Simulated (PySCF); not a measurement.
Ranking problems on computed properties.

All species are isolated and taken at one optimised geometry, non-relativistic unless stated. Electronic properties by PySCF.

The conformers computed, where there is a choice (atom-mapped SMILES and torsion angles):
- `[CH3:1][NH:2][SiH2:3][c:4]1[cH:5][cH:6][cH:7][s:8]1`: C1–N2–Si3–C4 -178°, N2–Si3–C4–C5 23°
- `[CH2:1]=[C:2]([C:3]#[N:4])[Si@H:5]1[CH2:6][CH:7]=[C:8]([CH3:9])[O:10]1`: C1–C2–Si5–C6 -91°
- `[CH:1]#[C:2][C@H:3]([CH:4]=[CH2:5])[Si+:6]([CH3:7])[CH2:8][CH3:9]`: C2–C3–C4–C5 138°, C2–C3–Si6–C7 46°, C3–Si6–C8–C9 -124°
- `[O:1]=[CH:2][NH:3][C@:4]12[CH:5]=[CH:6][C@@:7]1([SiH3:8])[CH:9]=[CH:10]2`: O1–C2–N3–C4 1°, C2–N3–C4–C5 107°
- `[CH3:1]/[C:2]([CH:3]=[O:4])=[CH:5]/[CH:6]=[CH:7]/[SiH2:8][C:9]#[N:10]`: C1–C2–C3–O4 -176°, C2–C5–C6–C7 -178°, C6–C7–Si8–C9 147°
- `[F:1][C:2]([F:3])([F:4])[O:5][CH2:6][SiH2:7][O:8][SiH3:9]`: F1–C2–O5–C6 74°, C2–O5–C6–Si7 -52°, O5–C6–Si7–O8 -167°, C6–Si7–O8–Si9 169°
- `[N:1]#[C:2][CH2:3][Si@H:4]([Cl:5])[CH2:6][CH:7]1[CH2:8][CH2:9][CH2:10]1`: C2–C3–Si4–Cl5 180°, C3–Si4–C6–C7 176°, Si4–C6–C7–C8 69°
- `[N:1]#[C:2][CH2:3][Si@@H:4]([NH:5][SiH3:6])[C:7]1([F:8])[CH2:9][CH2:10]1`: C2–C3–Si4–N5 52°, C3–Si4–N5–Si6 147°, C3–Si4–C7–F8 -52°
- `[CH3:1][CH2:2][C:3]1=[CH:4][SiH2:5][C:6]([C:7]#[N:8])=[CH:9][O:10]1`: C1–C2–C3–C4 -98°
- `[CH3:1][SiH2:2][C:3]#[C:4][SiH2:5][N:6]([SiH3:7])[SiH3:8]`: C4–Si5–N6–Si7 120°
- `[CH3:1][C:2](=[S:3])[C:4]1([S-:5])[CH2:6][CH2:7]1`: C1–C2–C4–S5 84°
- `[CH3:1][S:2][C:3]1=[CH:4][CH:5][CH2:6][S:7]1`: C1–S2–C3–C4 -158°

The conformers of `CC[C@@H]1CCCS(=O)(=O)C1` and `C=CC[P@H+]1C=C(F)CC1` aren't listed.

Task: Rank by HOMO–LUMO gap, lowest first (PBE0/pcSseg-1 at GFN2-xTB geometries).
A. `C=C(C#N)[Si@H]1CC=C(C)O1`
B. `[C@@H](C#C)(C=C)[Si+](C)CC`
C. `CC[C@@H]1CCCS(=O)(=O)C1`
D. `CN[SiH2]C1=CC=CS1`
E. `O=CN[C@]12C=C[C@@]1([SiH3])C=C2`

Result: B (3.95 eV), A (4.81 eV), D (6.13 eV), E (6.37 eV), C (8.83 eV).

Task: By how much do the two ends of that ranking differ?

Result: By 4.88 eV, between `CC[C@@H]1CCCS(=O)(=O)C1` and `C#C[C@H](C=C)[Si+](C)CC`.

Task: Rank by dipole moment, highest first (PBE0/pcSseg-1 at GFN2-xTB geometries).
A. `C[SiH2]C#C[SiH2]N([SiH3])[SiH3]`
B. `O=CN[C@]12C=C[C@@]1([SiH3])C=C2`
C. `FC(F)(F)OC[SiH2]O[SiH3]`
D. `C/C(C=O)=C/C=C/[SiH2]C#N`
E. `N#CC[Si@H](Cl)CC1CCC1`
F. `N#CC[Si@@H](N[SiH3])C1(F)CC1`
G. `CCC1=C[SiH2]C(C#N)=CO1`

Result: G (5.59 D), D (4.74 D), B (4.41 D), F (3.75 D), C (3.11 D), E (2.72 D), A (0.75 D).

Task: Rank by HOMO energy, highest first (PBE0/pcSseg-1 at GFN2-xTB geometries).
A. `CC[C@@H]1CCCS(=O)(=O)C1`
B. `N#CC1=COC(CC)=C[SiH2]1`
C. `N#CC[Si@@H](N[SiH3])C1(F)CC1`
D. `C=CC[P@H+]1C=C(F)CC1`
E. `C=C(C#N)[Si@H]1CC=C(C)O1`
F. `C#C[C@H](C=C)[Si+](C)CC`
G. `CN[SiH2]c1cccs1`

Result: E (-6.67 eV), G (-6.79 eV), B (-7.27 eV), C (-7.67 eV), A (-7.90 eV), F (-11.44 eV), D (-11.80 eV).

Task: Give the two extremes of that set in hartree.

Result: `C=CC[P@H+]1C=C(F)CC1`: -0.434 Eh; `C=C(C#N)[Si@H]1CC=C(C)O1`: -0.245 Eh.

Task: Rank by smallest rotational constant, lowest first (GFN2-xTB).
A. `N#CC[Si@H](Cl)CC1CCC1`
B. `CC[Si+](C)[C@H](C#C)C=C`
C. `N#CC[Si@@H](N[SiH3])C1(F)CC1`
D. `CSC1=C[CH]CS1` [radical]
E. `C/C(C=O)=C/C=C/[SiH2]C#N`
F. `C=C(C#N)[Si@H]1CC=C(C)O1`
G. `C(C)(C1(CC1)[S-])=S`

Result: E (0.354 GHz), A (0.424 GHz), C (0.510 GHz), F (0.594 GHz), B (0.699 GHz), D (1.030 GHz), G (1.344 GHz).

Timing: 14 timed runs behind this (inputs of 14 to 24 atoms) took 26 s to 2 min of wall time each (median 56 s), on one thread of various Arm Neoverse processors (where recorded). Some hosts were shared with other jobs, which can slow a run.
